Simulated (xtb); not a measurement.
xtb input (GFN1-xTB):

```bash
xtb mol.xyz --gfn 1 --opt tight --chrg 0 --uhf 0
```
mol.xyz:
```
3

Mg     0.00000000     0.00000000     0.00000000
Cl    -0.00000000    -0.00000000    -2.17569806
Cl     0.00000000     0.00000000     2.17569806
```

Output:

```
           -------------------------------------------------
          |                Calculation Setup                |
           -------------------------------------------------

           -------------------------------------------------
          |                 G F N 1 - x T B                 |
           -------------------------------------------------

        Reference                      10.1021/acs.jctc.7b00118
      * Hamiltonian:
        H0-scaling (s, p, d)           1.850000    2.250000    2.000000
        zeta-weighting                 0.000000
      * Dispersion:
        s8                             2.400000
        a1                             0.630000
        a2                             5.000000
        s9                             0.000000
      * Repulsion:
        kExp                           1.500000
        rExp                           1.000000
      * Coulomb:
        alpha                          2.000000
        third order                    atomic
        anisotropic                    false
      * Halogen bond correction:
        rad-scale                      1.300000
        damping                        0.440000

          ...................................................
          :                      SETUP                      :
          :.................................................:
          :  # basis functions                  24          :
          :  # atomic orbitals                  22          :
          :  # shells                            8          :
          :  # electrons                        16          :
          :  # halogen bonds                     0          :
          :  max. iterations                   250          :
          :  Hamiltonian                  GFN1-xTB          :
          :  restarted?                      false          :
          :  GBSA solvation                  false          :
          :  PC potential                    false          :
          :  electronic temp.          300.0000000     K    :
          :  accuracy                    1.0000000          :
          :  -> integral cutoff          0.2500000E+02      :
          :  -> integral neglect         0.1000000E-07      :
          :  -> SCF convergence          0.1000000E-05 Eh   :
          :  -> wf. convergence          0.2000000E-04 e    :
          :  Broyden damping             0.4000000          :
          :  net charge                          0          :
          :  unpaired electrons                  0          :
          ...................................................

 iter      E             dE          RMSdq      gap      omega  full diag
   1     -9.1639803 -0.916398E+01  0.695E+00    2.64       0.0  T
   2     -9.2683753 -0.104395E+00  0.536E+00    4.55       1.0  T
   3     -9.2981744 -0.297991E-01  0.278E+00    3.92       1.0  T
   4     -9.2982328 -0.584151E-04  0.828E-01    3.53       1.0  T
   5     -9.3006048 -0.237195E-02  0.862E-02    3.73       1.0  T
   6     -9.3006215 -0.167077E-04  0.244E-02    3.70       2.4  T
   7     -9.3006233 -0.180140E-05  0.312E-03    3.71      18.5  T
[...]
 classical contributions        ...        0 min,  0.000 sec (  0.224%)
 integral evaluation            ...        0 min,  0.001 sec ( 37.596%)
 iterations                     ...        0 min,  0.000 sec ( 12.757%)
 molecular gradient             ...        0 min,  0.002 sec ( 43.066%)
 printout                       ...        0 min,  0.000 sec (  2.769%)

         :::::::::::::::::::::::::::::::::::::::::::::::::::::
         ::                     SUMMARY                     ::
         :::::::::::::::::::::::::::::::::::::::::::::::::::::
         :: total energy              -9.289266552731 Eh    ::
         :: gradient norm              0.000000055092 Eh/a0 ::
         :: HOMO-LUMO gap              4.014072043416 eV    ::
         ::.................................................::
         :: SCC energy                -9.306148365333 Eh    ::
         :: -> electrostatic           0.024612817159 Eh    ::
         :: repulsion energy           0.017751613839 Eh    ::
         :: dispersion energy         -0.000869801237 Eh    ::
         :: halogen bond corr.         0.000000000000 Eh    ::
         :: add. restraining           0.000000000000 Eh    ::
         :: total charge              -0.000000000000 e     ::
         :::::::::::::::::::::::::::::::::::::::::::::::::::::

           -------------------------------------------------
          |                Property Printout                |
           -------------------------------------------------

    * Orbital Energies and Occupations

         #    Occupation            Energy/Eh            Energy/eV
      -------------------------------------------------------------
         1        2.0000           -0.9307642             -25.3274
         2        2.0000           -0.9095126             -24.7491
         3        2.0000           -0.5304319             -14.4338
         4        2.0000           -0.5010958             -13.6355
         5        2.0000           -0.5010958             -13.6355
         6        2.0000           -0.4879290             -13.2772
         7        2.0000           -0.4844090             -13.1814
         8        2.0000           -0.4844090             -13.1814 (HOMO)
         9                         -0.3368945              -9.1674 (LUMO)
        10                         -0.1572909              -4.2801
        11                         -0.1572909              -4.2801
        12                         -0.0490238              -1.3340
        13                         -0.0490238              -1.3340
        14                         -0.0490032              -1.3334
        15                         -0.0490032              -1.3334
        16                         -0.0488789              -1.3301
        17                         -0.0488789              -1.3301
        18                         -0.0484892              -1.3195
        19                         -0.0344943              -0.9386
       ...                                ...                  ...
        22                          0.3235278               8.8036
      -------------------------------------------------------------
                  HL-Gap            0.1475144 Eh            4.0141 eV
             Fermi-level           -0.4106518 Eh          -11.1744 eV

  Mulliken/CM5 charges         n(s)   n(p)   n(d)
     1Mg    0.55523  0.72834   0.779  0.666  0.000
     2Cl   -0.27761 -0.36417   1.900  5.380 -0.002
     3Cl   -0.27761 -0.36417   1.900  5.380 -0.002

Wiberg/Mayer (AO) data.
largest (>0.10) Wiberg bond orders for each atom

 ---------------------------------------------------------------------------
     #   Z sym  total        # sym  WBO       # sym  WBO       # sym  WBO
 ---------------------------------------------------------------------------
     1  12 Mg   2.135 --     3 Cl   1.067     2 Cl   1.067
     2  17 Cl   1.223 --     1 Mg   1.067     3 Cl   0.155
     3  17 Cl   1.223 --     1 Mg   1.067     2 Cl   0.155
 ---------------------------------------------------------------------------

Topologies differ in total number of bonds
Writing topology from bond orders to xtbtopo.mol

 dipole moment from electron density (au)
     X       Y       Z
   0.0000  -0.0000   0.0000  total (Debye):    0.000

           -------------------------------------------------
Note: The following floating-point exceptions are signalling: IEEE_UNDERFLOW_FLAG IEEE_DENORMAL
normal termination of xtb
          |                Geometry Summary                 |
           -------------------------------------------------

      molecular mass/u    :       95.2109268
   center of mass at/Å    :       -0.0000000       0.0000000       0.0000000
  moments of inertia/u·Å² :        0.1234229E-28   0.3217481E+03   0.3217481E+03
rotational constants/cm⁻¹ :        0.1365843E+31   0.5239389E-01   0.5239389E-01

 * 2 selected distances

     #   Z          #   Z                                           value/Å
     1  12 Mg       2  17 Cl                                      2.1301828 (max)
     1  12 Mg       3  17 Cl                                      2.1301828

 * 1 distinct bonds (by element types)

   Z      Z             #   av. dist./Å        max./Å        min./Å
  12 Mg  17 Cl          2     2.1301828     2.1301828     2.1301828

optimized geometry written to: xtbopt.xyz

           -------------------------------------------------
          | TOTAL ENERGY               -9.289266552731 Eh   |
          | GRADIENT NORM               0.000000055092 Eh/α |
          | HOMO-LUMO GAP               4.014072043416 eV   |
           -------------------------------------------------

------------------------------------------------------------------------
------------------------------------------------------------------------
 total:
 SCF:
 ANC optimizer:
```
